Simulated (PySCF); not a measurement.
Dipole response of Rn (radon, neutral)

[Rn], closed-shell 1S. All numbers are calculated (PySCF 2.14, the spin-free X2C one-electron Hamiltonian (Gaussian nucleus), in aug-cc-pwCVTZ-DK3 (11s10p8d5f1g, 125 functions)). Coupled (time-dependent) response in atomic units; α is the mean over directions.

```json
{"method": "M06-2X", "mean α (bohr³)": "31.54", "C₆ (like pair)": "375.3", "S(−4)": "165.6"}
```

S(−4) is the Cauchy moment in α(ω) = α(0) + S(−4) ω² + …

Reference α: 35 ± 2 bohr³ (recommended; Schwerdtfeger and Nagle, table of static dipole polarizabilities (2023 update)). Published C₆: 408.0 (Gould and Bucko (2016)).

α(iu) at M06-2X:

```
u (hartree)  α(iu) (bohr³)
          0          31.54
     0.0500          31.14
      0.100          29.99
      0.200          26.33
      0.300          22.17
      0.500          15.33
      0.750          10.12
       1.00          7.189
       1.50          4.273
       2.00          2.915
       3.00          1.664
       5.00         0.7708
```

A single London oscillator, α(iu) = α/(1 + u²/ω²), gives C₆ = (3/4) ω α². Matching the computed C₆ needs ω = 4 × 375.3 / (3 × 31.54²) = 0.503 hartree.

Spin-orbit coupling, which splits the p, d and f shells strongly at this Z, is absent.
